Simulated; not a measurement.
Predict a relaxed structure of GaMe2(iPr) (C₅H₁₃Ga), charge 0, singlet, at PBE0-D4/def2-SVP.


Cartesian coordinates in Å:
```
C -1.9630 0.9508 -0.7223
C 1.0026 0.8252 -2.4224
C 0.7286 -0.5057 0.7763
C 0.1437 -1.9138 0.8898
C 0.4923 0.2926 2.0573
Ga -0.0560 0.4325 -0.8013
H -2.0370 2.0081 -0.4122
H -2.5347 0.3555 0.0063
H -2.4512 0.8718 -1.7063
H 0.9019 -0.0181 -3.1282
H 2.0755 0.9413 -2.2067
H 0.6435 1.7255 -2.9443
H 1.8169 -0.5931 0.6101
H 0.3594 -2.5351 0.0046
H -0.9529 -1.8920 1.0150
H 0.5505 -2.4516 1.7663
H 0.9005 -0.2296 2.9425
H 0.9633 1.2892 2.0274
H -0.5837 0.4468 2.2481
```
 This is one stationary point.

Another isomer (singlet) lies 0.06 eV lower at PBE0-D4/def2-TZVP; other spin states weren't run for this one.

Time and hardware: a run of the PBE0-D4/def2-SVP relaxation behind this (19 atoms in its input) took 47 s (wall time) on 4 threads of Arm Neoverse V2. The host was shared with other jobs. The program was a development build.
